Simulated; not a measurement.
Species: neutral bohrium. Configuration: [Rn] 5f14 6d6 7s1 (not the ground configuration). Method: scalar-relativistic Kohn-Sham, r2SCAN, spin-unpolarised, spherical densities, finite nucleus; meta-GGA in the generalised Kohn-Sham scheme; Fermi nuclear charge, rms radius 5.97 fm (estimated from 0.836 A^(1/3) + 0.57 fm); computed with a radial shooting solver on a logarithmic mesh with Libxc functionals.

Normalised radial functions P(r) = r R(r), r in bohr:

| r | 5f | 6d |
|---|---|---|
| 0.001934 | 0.0000 | 0.0001 |
| 0.002269 | 0.0000 | 0.0001 |
| 0.002663 | 0.0000 | 0.0002 |
| 0.0031 | 0.0000 | 0.0003 |
| 0.003638 | 0.0000 | 0.0005 |
| 0.00427 | 0.0000 | 0.0007 |
| 0.004971 | 0.0000 | 0.0011 |
| 0.005833 | 0.0001 | 0.0016 |
| 0.006845 | 0.0001 | 0.0024 |
| 0.007969 | 0.0002 | 0.0035 |
| 0.009352 | 0.0003 | 0.0052 |
| 0.01097 | 0.0006 | 0.0077 |
| 0.01278 | 0.0010 | 0.0111 |
| 0.01499 | 0.0017 | 0.0160 |
| 0.01759 | 0.0030 | 0.0229 |
| 0.02048 | 0.0049 | 0.0318 |
| 0.02404 | 0.0084 | 0.0440 |
| 0.02821 | 0.0141 | 0.0596 |
| 0.03284 | 0.0227 | 0.0777 |
| 0.03853 | 0.0369 | 0.0997 |
| 0.04522 | 0.0588 | 0.1230 |
| 0.05264 | 0.0893 | 0.1436 |
| 0.06178 | 0.1351 | 0.1592 |
| 0.0725 | 0.1980 | 0.1623 |
| 0.08508 | 0.2794 | 0.1461 |
| 0.09904 | 0.3722 | 0.1077 |
| 0.1162 | 0.4791 | 0.0420 |
| 0.1364 | 0.5807 | -0.0434 |
| 0.1588 | 0.6516 | -0.1283 |
| 0.1863 | 0.6723 | -0.1984 |
| 0.2187 | 0.6088 | -0.2218 |
| 0.2546 | 0.4521 | -0.1828 |
| 0.2987 | 0.1850 | -0.0756 |
| 0.3506 | -0.1618 | 0.0764 |
| 0.4081 | -0.5196 | 0.2207 |
| 0.4789 | -0.8619 | 0.3198 |
| 0.562 | -1.1053 | 0.3219 |
| 0.6543 | -1.2086 | 0.2218 |
| 0.7678 | -1.1812 | 0.0299 |
| 0.901 | -1.0450 | -0.2049 |
| 1.049 | -0.8570 | -0.4198 |
| 1.231 | -0.6421 | -0.5965 |
| 1.445 | -0.4442 | -0.6997 |
| 1.682 | -0.2906 | -0.7275 |
| 1.973 | -0.1715 | -0.6952 |
| 2.316 | -0.0927 | -0.6192 |
| 2.718 | -0.0455 | -0.5192 |
| 3.164 | -0.0210 | -0.4167 |
| 3.713 | -0.0083 | -0.3124 |
| 4.357 | -0.0028 | -0.2198 |
| 5.072 | -0.0008 | -0.1475 |
| 5.952 | -0.0002 | -0.0897 |
| 6.985 | 0.0000 | -0.0498 |
| 8.132 | 0.0000 | -0.0259 |
| 9.543 | 0.0000 | -0.0116 |

5f: eigenvalue -35.607 eV, 1 radial node at r = 0.326 bohr, <r> = 0.830 bohr, 90 % of the charge inside 1.28 bohr. 6d: eigenvalue -3.757 eV, 3 radial nodes at r = 0.126, 0.325, 0.784 bohr, <r> = 2.26 bohr, 90 % of the charge inside 3.60 bohr.

The calculation behind this took 0.16 s (wall time) on one thread (processor not recorded).
